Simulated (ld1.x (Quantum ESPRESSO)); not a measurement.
**Building the PAW potential for Fe (PBE, fully relativistic).**

The input file (ld1.x (Quantum ESPRESSO) 7.5):

```
&input
   title='Fe', zed=26., rel=2, dft='PBE', iswitch=3,
   config='[Ar] 3d6 4s2 4p0 4f-2', rel_dist='average',
   nld=7, rlderiv=2.45, eminld=-6.0, emaxld=5.0, deld=0.02
 /
 &inputp
   pseudotype=3, lpaw=.true., tm=.true., lloc=3,
   nlcc=.true., new_core_ps=.true., rcore=1.05,
   which_augfun='BESSEL', rmatch_augfun=1.10,
   file_pseudopw='Fe.UPF', file_wfcaegen='ae.wfc', file_wfcncgen='nc.wfc', file_beta='beta', file_chi='chi', file_wfcusgen='us.wfc'
 /
7
4S  1  0   2.00   0.00  1.65  2.25  0.0
4S  1  0   0.00   0.70  1.65  2.25  0.0
3P  2  1   6.00   0.00  1.40  1.55  0.0
4P  3  1   0.00   0.00  1.40  1.55  0.0
3D  3  2   6.00   0.00  1.60  1.90  0.0
3D  3  2   0.00   3.85  1.60  1.90  0.0
4F  4  3  -2.00   0.35  2.15  2.15  0.0
 &test
   configts(1)='3p6 3d6 4s2 4p0'
 /
```

Command:

```bash
ld1.x < Fe.in > Fe.out
```

The program printed (shortened: banner, matrices, multipoles, cross overlaps and the repeated all-electron block are left out):

```
Program LD1 v.7.5
     --------------------------- All-electron run ----------------------------

     Fe
     dirac relativistic calculation

     atomic number is 26.00
     dft =PBE   lsd =0 sic =0 latt =0  beta=0.20 tr2=1.0E-14
     Exchange-correlation= PBE
                           (   1   4   3   4   0   0   0)
     mesh =1191 r(mesh) = 101.18024 a.u. xmin = -7.00 dx = 0.01250
     1 Ry =  13.60569312 eV, c = 137.03599908

     n l j   nl                  e(Ry)          e(Ha)          e(eV)
     Spin orbit split results
     1 0 0.5 1S 1( 2.00)      -514.3002      -257.1501     -6997.4102
     2 0 0.5 2S 1( 2.00)       -60.2314       -30.1157      -819.4895
     2 1 0.5 2P 1( 2.00)       -51.9329       -25.9664      -706.5824
     2 1 1.5 2P 1( 4.00)       -51.0155       -25.5078      -694.1015
     3 0 0.5 3S 1( 2.00)        -6.9086        -3.4543       -93.9960
     3 1 0.5 3P 1( 2.00)        -4.4880        -2.2440       -61.0623
     3 1 1.5 3P 1( 4.00)        -4.3747        -2.1873       -59.5202
     3 2 1.5 3D 1( 2.40)        -0.5583        -0.2792        -7.5964
     3 2 2.5 3D 1( 3.60)        -0.5471        -0.2736        -7.4443
     4 0 0.5 4S 1( 2.00)        -0.3889        -0.1945        -5.2913
     4 1 0.5 4P 1( 0.00)        -0.0996        -0.0498        -1.3545
     4 1 1.5 4P 1( 0.00)        -0.0964        -0.0482        -1.3112
     Averaged results
     1 0     1S 1( 2.00)      -514.3002      -257.1501     -6997.4102
     2 0     2S 1( 2.00)       -60.2314       -30.1157      -819.4895
     2 1     2P 1( 6.00)       -51.3213       -25.6606      -698.2618
     3 0     3S 1( 2.00)        -6.9086        -3.4543       -93.9960
     3 1     3P 1( 6.00)        -4.4124        -2.2062       -60.0342
     3 2     3D 1( 6.00)        -0.5516        -0.2758        -7.5052
     4 0     4S 1( 2.00)        -0.3889        -0.1945        -5.2913
     4 1     4P 1( 0.00)        -0.0974        -0.0487        -1.3256

     final scf error:  9.2E-15 reached in  32 iterations

     Etot =   -2544.954159 Ry,   -1272.477080 Ha,  -34625.865304 eV

     Ekin =    2580.331492 Ry,    1290.165746 Ha,   35107.198431 eV
     Encl =   -6090.775582 Ry,   -3045.387791 Ha,  -82869.223452 eV
     Eh   =    1076.654073 Ry,     538.327037 Ha,   14648.624919 eV
     Exc  =    -111.164142 Ry,     -55.582071 Ha,   -1512.465202 eV

     normalization and overlap integrals

     s(1S/1S) =  1.000000  <r> =   0.0585  <r2> =    0.0046  r(max) =   0.0385
     s(2S/2S) =  1.000000  <r> =   0.2667  <r2> =    0.0841  r(max) =   0.2213
     s(2P/2P) =  1.000000  <r> =   0.2334  <r2> =    0.0671  r(max) =   0.1790
     s(2P/2P) =  1.000000  <r> =   0.2365  <r2> =    0.0687  r(max) =   0.1812
     s(3S/3S) =  1.000000  <r> =   0.8105  <r2> =    0.7587  r(max) =   0.6990
     s(3P/3P) =  1.000000  <r> =   0.8514  <r2> =    0.8557  r(max) =   0.7078
     s(3P/3P) =  1.000000  <r> =   0.8608  <r2> =    0.8748  r(max) =   0.7167
     s(3D/3D) =  1.000000  <r> =   1.1367  <r2> =    1.7508  r(max) =   0.7078
     s(3D/3D) =  1.000000  <r> =   1.1438  <r2> =    1.7747  r(max) =   0.7167
     s(4S/4S) =  1.000000  <r> =   2.9887  <r2> =   10.4180  r(max) =   2.4095
     s(4P/4P) =  1.000000  <r> =   4.4334  <r2> =   23.7479  r(max) =   3.2933
     s(4P/4P) =  1.000000  <r> =   4.4908  <r2> =   24.3650  r(max) =   3.3348

     ------------------------ End of All-electron run ------------------------

     --------------------- Generating PAW atomic setup --------------------

      Generating local pot.: lloc=3, j= 2.50, matching radius rcloc =   2.1500

      Generating local pot.: lloc=3, j= 3.50, matching radius rcloc =   2.1500

      Computing core charge for nlcc:

       r > 1.06 : true rho core
      Core charge pseudized with two Bessel functions
      Integrated core pseudo-charge :   2.77

     Fully relativistic calculation: |psi|^2

     Wfc 4S LC norm =  0.99996974 SC norm =  0.00002759 missing  0.00000267
     Speed at rcutus      0.523 a.u.,  v/c =  0.003815,  (v/c)^2 =  0.00001456

     Wfc 3P LC norm =  0.99969160 SC norm =  0.00030839 missing  0.00000001
     Speed at rcutus      0.550 a.u.,  v/c =  0.004017,  (v/c)^2 = -0.00001614

     Wfc 3P LC norm =  0.99969693 SC norm =  0.00030304 missing  0.00000003
     Speed at rcutus      0.548 a.u.,  v/c =  0.003998,  (v/c)^2 = -0.00001599

     Wfc 4P LC norm =  0.99998640 SC norm =  0.00001320 missing  0.00000040
     Speed at rcutus      0.332 a.u.,  v/c =  0.002423,  (v/c)^2 =  0.00000587

     Wfc 4P LC norm =  0.99998674 SC norm =  0.00000971 missing  0.00000355
     Speed at rcutus      0.318 a.u.,  v/c =  0.002323,  (v/c)^2 =  0.00000540

     Wfc 3D LC norm =  0.99981123 SC norm =  0.00018876 missing  0.00000002
     Speed at rcutus      0.438 a.u.,  v/c =  0.003196,  (v/c)^2 =  0.00001021

     Wfc 3D LC norm =  0.99981278 SC norm =  0.00018617 missing  0.00000105
     Speed at rcutus      0.443 a.u.,  v/c =  0.003231,  (v/c)^2 =  0.00001044
      Wfc-us  4S rcutus= 2.263  Estimated cut-off energy=     8.50 Ry
      Wfc-us  4S rcutus= 2.263  Estimated cut-off energy=    10.30 Ry
      Wfc-us  3P rcutus= 1.556  Estimated cut-off energy=    35.37 Ry
      Wfc-us  3P rcutus= 1.556  Estimated cut-off energy=    35.31 Ry
      Wfc-us  4P rcutus= 1.556  Estimated cut-off energy=    66.96 Ry
      Wfc-us  4P rcutus= 1.556  Estimated cut-off energy=    66.78 Ry
      Wfc-us  3D rcutus= 1.900  Estimated cut-off energy=    32.50 Ry
      Wfc-us  3D rcutus= 1.900  Estimated cut-off energy=    32.49 Ry
      Wfc-us  3D rcutus= 1.900  Estimated cut-off energy=    30.93 Ry
      Wfc-us  3D rcutus= 1.900  Estimated cut-off energy=    30.90 Ry

     Required augmentation: BESSEL   radius:    1.100000
     Suggested rho cutoff for augmentation:  80.58 Ry

     Estimated PAW energy = -264.575082 Ryd

     ------------------- End of pseudopotential generation -------------------

     Computing logarithmic derivative in   2.45511
     Computing logarithmic derivative in   2.45511
     Computing the partial wave expansion
     R is outside the sphere for l=    0 j= 0.50
     R is outside the sphere for l=    0 j= 0.50
     R is outside the sphere for l=    1 j= 0.50
     R is outside the sphere for l=    1 j= 0.50
     R is outside the sphere for l=    1 j= 1.50
     R is outside the sphere for l=    1 j= 1.50
     R is outside the sphere for l=    2 j= 1.50
     R is outside the sphere for l=    2 j= 1.50
     R is outside the sphere for l=    2 j= 2.50
     R is outside the sphere for l=    2 j= 2.50
       no projector for channel:   3
       no projector for channel:   3

     ---------------------- Testing the pseudopotential ----------------------

     Fe
     dirac relativistic calculation

     atomic number is 26.00   valence charge is 14.00
     dft = SLA  PW   PBX  PBC   lsd =0 sic =0 latt =0  beta=0.20 tr2=1.0E-14
     mesh =1191 r(mesh) = 101.18024 xmin = -7.00 dx = 0.01250

     n l  j  nl             e AE (Ry)       e PS (Ry)    De AE-PS (Ry)
     2 1 0.5 3P   1( 2.00)       -4.48799       -4.48799        0.00000
     2 1 1.5 3P   1( 4.00)       -4.37466       -4.37466        0.00000
     3 2 1.5 3D   1( 2.40)       -0.55832       -0.55832        0.00000
     3 2 2.5 3D   1( 3.60)       -0.54715       -0.54715        0.00000
     1 0 0.5 4S   1( 2.00)       -0.38890       -0.38890        0.00000
     3 1 0.5 4P   1( 0.00)       -0.09956       -0.09955       -0.00000
     3 1 1.5 4P   1( 0.00)       -0.09637       -0.09637       -0.00000

     eps = 3.8E-15  iter =  5

     Etot =   -2544.954159 Ry,   -1272.477080 Ha,  -34625.865304 eV
     Etotps =  -264.575081 Ry,    -132.287540 Ha,   -3599.727357 eV

     Ekin =     227.729077 Ry,     113.864539 Ha,    3098.411938 eV
     Encl =    -535.625847 Ry,    -267.812924 Ha,   -7287.560906 eV
     Ehrt =     154.485842 Ry,      77.242921 Ha,    2101.886953 eV
     Ecxc =    -111.164152 Ry,     -55.582076 Ha,   -1512.465342 eV
     (Ecc =      -3.917516 Ry,      -1.958758 Ha,     -53.300527 eV)

     ---------------------- End of pseudopotential test ----------------------
```

Generation and configuration tests took about 4.1 s on one core of a shared server CPU.

Transferability test of the new file with ld1.x, input:

```
&input
   title='Fe', zed=26., rel=2, dft='PBE', iswitch=2,
   config='[Ar] 3d6 4s2 4p0 4f-2', rel_dist='average'
 /
 &test
   file_pseudo='Fe.UPF', nconf=8,
   configts(1)='3p6 3d6 4s2 4p0',
   configts(2)='3p6 3d6 4s1 4p0',
   configts(3)='3p6 3d6 4s0 4p0',
   configts(4)='3p6 3d5 4s0 4p0',
   configts(5)='3p6 3d5 4s2 4p0',
   configts(6)='3p6 3d6 4s0 4p2',
   configts(7)='3p6 3d7 4s1 4p0',
   configts(8)='3p6 3d6 4s1.5 4p0'
 /
```

```bash
ld1.x < Fe.test.in > Fe.test.out
```

Pseudopotential blocks of its output, shortened (energy terms left out; the distinct warnings before each block abridged to one line each):

```
     ---------------------- Testing the pseudopotential ----------------------

     n l  j  nl             e AE (Ry)       e PS (Ry)    De AE-PS (Ry)
     2 1 0.5 3P   1( 2.00)       -4.48799       -4.48799        0.00000
     2 1 1.5 3P   1( 4.00)       -4.37466       -4.37466        0.00000
     3 2 1.5 3D   1( 2.40)       -0.55832       -0.55832        0.00000
     3 2 2.5 3D   1( 3.60)       -0.54715       -0.54715        0.00000
     1 0 0.5 4S   1( 2.00)       -0.38890       -0.38890        0.00000
     3 1 0.5 4P   1( 0.00)       -0.09956       -0.09955       -0.00000
     3 1 1.5 4P   1( 0.00)       -0.09637       -0.09637       -0.00000

     eps = 3.9E-15  iter =  5

     Etot =   -2544.954159 Ry,   -1272.477080 Ha,  -34625.865304 eV
     Etotps =  -264.575081 Ry,    -132.287540 Ha,   -3599.727357 eV

     ---------------------- End of pseudopotential test ----------------------

          Warning: n=2, l=1 expected 0 nodes, found 1
     ---------------------- Testing the pseudopotential ----------------------

     n l  j  nl             e AE (Ry)       e PS (Ry)    De AE-PS (Ry)
     2 1 0.5 3P   1( 2.00)       -5.11544       -5.11541       -0.00003
     2 1 1.5 3P   1( 4.00)       -5.00231       -5.00229       -0.00002
     3 2 1.5 3D   1( 2.40)       -1.17952       -1.17952        0.00000
     3 2 2.5 3D   1( 3.60)       -1.16818       -1.16818        0.00000
     1 0 0.5 4S   1( 1.00)       -0.90604       -0.90606        0.00002
     3 1 0.5 4P   1( 0.00)       -0.54335       -0.54336        0.00001
     3 1 1.5 4P   1( 0.00)       -0.53740       -0.53741        0.00001

     eps = 7.4E-16  iter = 13

     Etot =   -2544.312588 Ry,   -1272.156294 Ha,  -34617.136286 eV
     Etotps =  -263.933494 Ry,    -131.966747 Ha,   -3590.998130 eV
     dEtot_ae =       0.641571 Ry
     dEtot_ps =       0.641586 Ry,   Delta E=      -0.000015 Ry

     ---------------------- End of pseudopotential test ----------------------
```

The test run then stopped with an error in new_paw_hamiltonian: “negative rho”.
